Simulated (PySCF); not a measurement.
Pd (SMILES [Pd]), singlet (core potentials on Pd). Base run: DF-BLYP/def2-TZVPD (PySCF).

Here is a job for PySCF.
```python
from pyscf import gto, scf, dft
import numpy

mol = gto.Mole()
mol.atom = '''
    Pd    0.00000000    0.00000000    0.00000000
'''
mol.basis = 'def2-tzvpd'
mol.ecp = {'Pd': 'def2-tzvpd'}
mol.verbose = 4
mol.build()
print('smallest overlap eigenvalue', numpy.linalg.eigvalsh(mol.intor('int1e_ovlp'))[0])

mf = dft.RKS(mol)
mf.xc = 'blyp'
mf = mf.density_fit(auxbasis='def2-universal-jkfit')
mf.kernel()
```

The base run was repeated with changes; each row names its change, and settings that it needs were set with it.

```tsv
change	ΔE vs base (mEh)	basis functions	orbitals kept	SCF cycles
base	0.000	40	40	14
remove_linear_dep_ threshold = 1e-2	0.000	40	40	17
remove_linear_dep_ threshold = 1e-4	0.000	40	40	14
remove_linear_dep_ threshold = 1e-5	0.000	40	40	14
remove_linear_dep_ threshold = 1e-3	0.000	40	40	14
cart = on	-0.422	46	46	16
remove_linear_dep_ threshold = 1e-8	0.000	40	40	14
remove_linear_dep_ threshold = 1e-6	0.000	40	40	14
```
